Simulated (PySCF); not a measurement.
Species: Tc(SH)(CO)5, C5HO5STc (singlet state).
Bonds: Tc1–S2, Tc1–C4, Tc1–C6, Tc1–C8, Tc1–C10, Tc1–C12, C4–O5, C6–O7, C8–O9, C10–O11, C12–O13. Hydrogens: H3 on S2.

Method used: PBE0-D3(BJ)/def2-SVP geometry optimisation, gas phase, def2 core potentials past Kr in PySCF.

Task: What internal coordinates does the optimisation give?

Result: 
| bond | length (bohr) |
| --- | --- |
| Tc1–S2 | 4.758 |
| Tc1–C4 | 3.656 |
| Tc1–C6 and 3 like bonds | 3.766 |
| S2–H3 | 2.553 |
| C4–O5 | 2.164 |
| C6–O7 and 3 like bonds | 2.148 |

Bonds in one row agree within 0.02 bohr and their mean is given. A selection of angles:
| angle | degrees |
| --- | --- |
| S2–Tc1–C4 | 179.3 |
| S2–Tc1–C6 | 85.5 |
| C4–Tc1–C6 | 93.9 |
| C4–Tc1–C8 | 94.6 |
| C6–Tc1–C8 | 171.5 |
| C6–Tc1–C10 | 90.1 |
| Tc1–C4–O5 | 179.8 |
| Tc1–C6–O7 | 178.0 |
| H3–S2–Tc1 | 98.5 |

The C–Tc distances run from 1.935 Å (Tc1–C4) to 1.996 Å (Tc1–C6), a spread of 0.061 Å. Tc1 (technetium bonded to 5 C and S) is distorted octahedral (the three widest angles are 179.3°, 171.5° and 171.2°, the others run from 85.5° to 94.7°). S2 (sulfur bonded to Tc and H) is bent (angle 98.5°).

Point group: Cs (every atom within 0.08 Å of its image). Whether it is a minimum is left open (no frequencies).

On one thread of an AMD EPYC 7R43, shared host with 256 logical CPUs at a one-minute load of 102, this took 3.6 min of wall time and 0.93 GiB of memory at its peak. This is the geometry optimisation.
